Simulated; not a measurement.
Reactions of CH₅BClFGe (`C[B](F)[GeH2][Cl]`).

Calculated with an electronic-structure code (gas phase, PBE0-D4/def2-TZVP geometries, no zero-point term in ΔE). CCSD(T)/CBS is the MP2 limit (def2-TZVPP, def2-QZVPP) plus CCSD(T) − MP2 in def2-TZVPP, frozen cores. This one scheme is used for every species. Functionals use def2-TZVPP. For Br, Ge outer-core shells are correlated without core-valence functions, which leaves a few kJ/mol of doubt a bond. Scalar relativity is left out up to krypton. One conformer a species, not always the lowest. Close contacts that the SMILES don't draw, and that count in the energies: Cl···B 2.11 Å in `B[C](F)(Cl)[GeH3]`.

| reaction | CCSD(T)/CBS(def2) (eV) |
| --- | --- |
| `C[B](F)[GeH2][Cl]` + `C#CCS` → `S[CH2][GeH2][Cl]` + `C#CB(C)F` | -0.85 |
| `C[B](F)[GeH2][Cl]` + `C[SiH2]O` → `CB(F)[SiH2]O` + `[CH3][GeH2][Cl]` | ? |
| `C[B](F)[GeH2][Cl]` + `BBr` → `[Cl][GeH2][Br]` + `BB(C)F` | 0.31 |
| `C[B](F)[GeH2][Cl]` + `N=CS` → `S/C=[N]/[GeH2][Cl]` + `CBF` | -0.22 |
| `C[B](F)[GeH2][Cl]` + `BNC` → `BN(C)B(C)F` + `[Cl][GeH3]` | ? |
| `C[B](F)[GeH2][Cl]` + `BN(C)[SiH2]C` → `BN(C)B(C)F` + `C[SiH2][GeH2][Cl]` | -0.81 |
| `C[B](F)[GeH2][Cl]` + H₂ → `C[BH][GeH2][Cl]` + H–F | 1.24 |
| `C[B](F)[GeH2][Cl]` + `C=N` → `C=NB(C)F` + `[Cl][GeH3]` | -0.89 |
| `C[B](F)[GeH2][Cl]` + `C=COCC` → `C[BH][GeH2][Cl]` + `C=COC(C)F` | ? |
| `C[B](F)[GeH2][Cl]` → `B[C](F)(Cl)[GeH3]` | 3.97 |

Task: Fill in the missing values. (An estimate is asked.)

Result: the program gave: `C[B](F)[GeH2][Cl]` + `C[SiH2]O` → `CB(F)[SiH2]O` + `[CH3][GeH2][Cl]`: +0.35 eV; `C[B](F)[GeH2][Cl]` + `BNC` → `BN(C)B(C)F` + `[Cl][GeH3]`: -1.01 eV; `C[B](F)[GeH2][Cl]` + `C=COCC` → `C[BH][GeH2][Cl]` + `C=COC(C)F`: +1.93 eV.

Largest T1 diagnostic: 0.014, for `N=CS`.

Wall times of runs on species here (2 to 15 atoms): PBE0-D4/def2-TZVPP single point (26 runs), 0.05 to 5 s each; PBE0-D4/def2-TZVP relaxation (26 runs), 0.15 s to 1.9 min each; MP2/def2-QZVPP single point (19 runs), 4.6 to 57 s each; PBE0-D4/def2-TZVP vibrational analysis (22 runs), 0.15 s to 4.3 min each. They ran on 2 to 4 threads of various AMD EPYC, Arm Neoverse and Intel Xeon processors (where recorded). Some hosts were shared, and the program was a development build.
